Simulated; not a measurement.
The tin ion Sn4+, 46 electrons, occupied as [Kr] 4d10.

Calculated with a radial shooting solver on a logarithmic mesh with Libxc functionals: Dirac Kohn-Sham, PBEsol, spin-unpolarised, spherical densities, finite nucleus; Fermi nuclear charge, rms radius 4.6519 fm.

Energy parts (Ry):
| part | energy |
|---|---|
| total | -12345.34553 |
| kinetic | 12997.66149 |
| electron-nucleus | -29828.84066 |
| Hartree | 4808.51663 |
| exchange-correlation | -322.68300 |

Orbitals (lengths in bohr, moments of r in powers of bohr; <r^-3> diverges for s and p1/2):
| orbital | occ. | eigenvalue (Ry) | <r^2> | <r^4> | <r> | <r^-3> | small-component weight |
|---|---|---|---|---|---|---|---|
| 1s1/2 | 2 | -2133.028 | 0.001144 | 3.411e-06 | 0.02907 | - | 3.37e-02 |
| 2s1/2 | 2 | -324.5989 | 0.01853 | 0.0005921 | 0.1252 | - | 7.13e-03 |
| 2p1/2 | 2 | -303.4680 | 0.01377 | 0.0003815 | 0.1058 | - | 7.16e-03 |
| 2p3/2 | 4 | -286.5292 | 0.01507 | 0.0004484 | 0.1112 | 4299 | 6.83e-03 |
| 3s1/2 | 2 | -65.15300 | 0.1318 | 0.02653 | 0.3393 | - | 2.06e-03 |
| 3p1/2 | 2 | -56.56466 | 0.1266 | 0.02573 | 0.3300 | - | 2.01e-03 |
| 3p3/2 | 4 | -53.47156 | 0.1352 | 0.02920 | 0.3412 | 800.1 | 1.92e-03 |
| 3d3/2 | 4 | -38.27342 | 0.1161 | 0.02495 | 0.3126 | 125.7 | 1.80e-03 |
| 3d5/2 | 6 | -37.63468 | 0.1186 | 0.02596 | 0.3162 | 117.3 | 1.78e-03 |
| 4s1/2 | 2 | -12.93993 | 0.7570 | 0.8520 | 0.8179 | - | 5.58e-04 |
| 4p1/2 | 2 | -10.07990 | 0.8519 | 1.119 | 0.8637 | - | 4.98e-04 |
| 4p3/2 | 4 | -9.51975 | 0.9103 | 1.278 | 0.8929 | 144.9 | 4.71e-04 |
| 4d3/2 | 4 | -5.01910 | 1.325 | 3.048 | 1.062 | 16.04 | 3.33e-04 |
| 4d5/2 | 6 | -4.93955 | 1.355 | 3.191 | 1.074 | 14.83 | 3.26e-04 |
| 5s1/2 | 0 | -3.39539 | 4.601 | 30.45 | 2.029 | - | 1.10e-04 |
| 5p1/2 | 0 | -2.70620 | 5.853 | 49.74 | 2.286 | - | 8.88e-05 |
| 5p3/2 | 0 | -2.62838 | 6.169 | 55.06 | 2.348 | 20.35 | 8.52e-05 |

The highest occupied level is 4d5/2 at -67.206 eV. For comparison, the ionisation energy in NIST's Atomic Spectra Database is 77.03 eV (measured). In exact Kohn-Sham theory the highest level is minus the ionisation energy, but local and semilocal functionals leave it too shallow, through self-interaction and a potential that decays too fast; potentials with the right tail come closer. The electron density at the nucleus is 1.908e+05 e/bohr^3. Summed over all electrons, <r^2> = 22.65 bohr^2, which gives a Langevin (diamagnetic) susceptibility term of -17.9 x 10^-6 cm^3/mol. The density falls to 0.001 e/bohr^3 at r = 2.77 bohr.

Time and hardware: the calculation behind this took 0.13 s of wall time on one thread (processor not recorded).
